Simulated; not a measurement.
Single points on ReC6⁻.

```yaml
crystal:
  periodic: [false, false, false]
  atoms:
    - {symbol: Re, position_ang: [-3.748251, 0.320005, 2.134641]}
    - {symbol: C, position_ang: [-2.182784, 0.187119, 1.243851]}
    - {symbol: C, position_ang: [2.320026, -0.198624, -1.321455]}
    - {symbol: C, position_ang: [0.072050, -0.005578, -0.040025]}
    - {symbol: C, position_ang: [1.171946, -0.100036, -0.667741]}
    - {symbol: C, position_ang: [3.424596, -0.293914, -1.951747]}
    - {symbol: C, position_ang: [-1.057583, 0.091028, 0.602456]}
basis:
  gaussian: {orbitals: def2-TZVPD, initial_orbitals: start.molden}
total_charge: -1
hamiltonian: {xc: {name: r2SCAN0}, dispersion: d4}
scf: {omitted_lower_state_checks: [starts]}
output: {orbitals: {seedname: orbitals}}
```

The file start.molden holds the orbitals of an earlier run on this structure, at another level or in another basis.

```sh
$ dft run in.yaml --threads 4 --pin off --events-out ev --progress --plain --max-ram 4787MiB
```

It prints (some lines left out):

```
Functional definition: r2SCAN0
1466 factors; their error is unknown
mean field evaluation 1: about -8339.8812 eV, gradient 7.3e0 eV
mean field evaluation 2: about -8339.9278 eV, gradient 6.2e-2 eV
mean field evaluation 4: about -8339.9733 eV, gradient 1.1e-3 eV
mean field evaluation 8: about -8339.9730 eV, gradient 1.5e-1 eV
mean field evaluation 16: about -8339.9733 eV, gradient 3.2e-5 eV
mean field -8339.97328292 eV, -306.4883651104 hartree, gradient 9.2e-6 eV, S^2 0.000000; 0 other end points of the search recorded, 1 dependent functions left out
reference -8339.97329547 eV, -306.4883655715 hartree; 26, 26 occupied and 238, 238 virtual orbitals, 1466 factors
Total energy: -8340.04219793 eV, -306.4908976903 hartree
Checks for a lower state left out: starts
```

Run time 63 s (4 threads of Arm Neoverse N1 on a shared host), peak host memory 0.94 GiB.

Geometry: B3LYP-D4/def2-SVPD.

In the def2 sets Re takes a core potential; there is no spin–orbit coupling. The restricted singlet is unstable towards broken spin symmetry in Hartree–Fock (as tested in another run); at r2SCAN0-D4/def2-TZVPD this wasn't settled. Another isomer (singlet) lies 1.84 eV lower at PBE0-D4/def2-TZVPD; other spin states weren't run for this one.
